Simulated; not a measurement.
C₂H₉NSSi (`NCC([SiH3])S`), relaxed with RKS PBE-D4/def2-SVP from a rough embedded geometry. The force threshold is 0.03 eV/Å; the program also tests the step.

The species carries charge 0 and has multiplicity 1.

Start:

```xyz
14

N    -0.563    1.282   -1.350
C    -0.086    1.278    0.059
C    -0.050   -0.120    0.683
Si    1.135   -1.374   -0.084
S    -1.732   -0.933    0.603
H    -1.495    0.894   -1.375
H    -0.748    2.300   -1.597
H     0.873    1.704    0.089
H    -0.741    1.932    0.631
H     0.175   -0.033    1.701
H     1.201   -2.577    0.714
H     0.906   -1.693   -1.502
H     2.564   -0.706    0.077
H    -1.438   -1.954    1.351
```

Q: By how much does the energy fall, and how many steps does the optimiser take? (Best estimate.)

A: the program gave: 53.42 kJ/mol, in 9 steps, 1 of them rejected.

Q: Which bonds change most? (An estimate is asked.)

A: The calculation gave: Si4–H13 from 1.586 to 1.505 Å; Si4–H11 from 1.445 to 1.512 Å; C3–H10 from 1.047 to 1.110 Å; S5–H14 from 1.300 to 1.363 Å.

Q: Give the relaxed structure. (Best estimate.)

A: The calculation gave: 
```xyz
14

N    -0.291    1.121   -1.266
C    -0.174    1.300    0.176
C    -0.097   -0.076    0.848
Si    1.069   -1.219   -0.155
S    -1.809   -0.789    0.918
H    -1.188    0.660   -1.477
H    -0.291    2.022   -1.759
H     0.779    1.833    0.388
H    -0.985    1.912    0.652
H     0.277    0.028    1.889
H     1.371   -2.401    0.737
H     0.440   -1.766   -1.401
H     2.366   -0.517   -0.455
H    -1.467   -2.109    0.904
```
